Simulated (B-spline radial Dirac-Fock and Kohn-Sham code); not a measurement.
# Auger decay of the N6 hole in Th⁴⁺

System: thorium as Th⁴⁺, [Xe] 4f14 5d10 6s2 6p6, inside a Watson sphere of charge -4 and radius 2.2 Å (a model of the Madelung potential; inside it an electron's potential energy is raised by 26.2 eV).

Input of the calculation (task.json; shells as n, l, electrons):

```json
{"items": [{
  "Z": 90,
  "q": 4,
  "cfg": [[1, 0, 2], [2, 0, 2], [2, 1, 6], [3, 0, 2], [3, 1, 6], [3, 2, 10], [4, 0, 2], [4, 1, 6], [4, 2, 10], [4, 3, 14], [5, 0, 2], [5, 1, 6], [5, 2, 10], [6, 0, 2], [6, 1, 6]],
  "A": 232,
  "rrms": 5.7848,
  "watson": [-4, 2.2],
  "do": ["binding", "quiet", "decay"],
  "holes": ["K", "L1", "L2", "L3", "M1", "M2", "M3", "M4", "M5", "N1", "N2", "N3", "N4", "N5", "N6", "N7"]
}]}
```

Launch: `python xray_run.py task.json out`

Model: independent-particle radiative and Coulomb Auger rates from relativistic LDA hole-state orbitals, with Dirac-Fock energies. Program: a radial finite-basis atomic code. Kinetic energies are configuration averages from the vacuum level; the two-hole energies are estimated from single-hole states.

| transition | kinetic energy (eV) | width (meV) | share (%) |
| --- | --- | --- | --- |
| N6-O1P3 | 1.28 | 1.72 | 1.5 |
| N6-O3O4 | 23.25 | 20.0 | 17.7 |
| N6-O3O5 | 31.54 | 14.8 | 13.1 |
| N6-O2P1 | 32.18 | 6.31 | 5.6 |
| N6-O2P2 | 54.33 | 3.37 | 3.0 |
| N6-O2P3 | 63.87 | 6.70 | 5.9 |
| N6-O3P1 | 78.65 | 3.09 | 2.7 |
| N6-O3P2 | 100.4 | 2.38 | 2.1 |
| N6-O3P3 | 110.4 | 1.73 | 1.5 |
| N6-O4O4 | 119.4 | 12.1 | 10.7 |
| N6-O4O5 | 126.2 | 18.6 | 16.5 |
| N6-O5O5 | 133.4 | 2.96 | 2.6 |
| N6-O4P2 | 196.0 | 5.57 | 4.9 |
| N6-O5P2 | 202.8 | 4.31 | 3.8 |
| N6-O4P3 | 205.6 | 4.15 | 3.7 |
| N6-O5P3 | 212.6 | 2.15 | 1.9 |

The listed channels hold 97 % of the non-radiative rate. Summed by principal shells, of 0.113 eV in all: NOO 60.5 %, NOP 38.6 %, NPP 0.9 %.
